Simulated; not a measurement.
Values are calculated unless marked as measured or tabulated.
Task: The mean radii <r> (bohr) of the occupied orbitals of an atom or ion are listed with their occupations. Level of theory: non-relativistic Kohn-Sham, PBE, spin-polarised, spherical densities, point nucleus (a radial shooting solver on a logarithmic mesh with Libxc functionals).

| orbital | occ. | <r> |
|---|---|---|
| 1s up | 1 | 0.01570 |
| 1s down | 1 | 0.01570 |
| 2s up | 1 | 0.06330 |

Name the element and its charge. Open shells, if any, are filled with parallel spins first.

Result: Z = 96, curium, charge +93: Cm93+ in [He] 2s1. The 1s radius gives Z: for a bare nucleus <r> = 1.5/Z, 0.01562 bohr for Z = 96, and screening makes it slightly larger (0.01570 here). The occupations add up to 3, and the charge is Z minus that.

The run behind this took 0.04 s of wall time on one thread (processor not recorded).
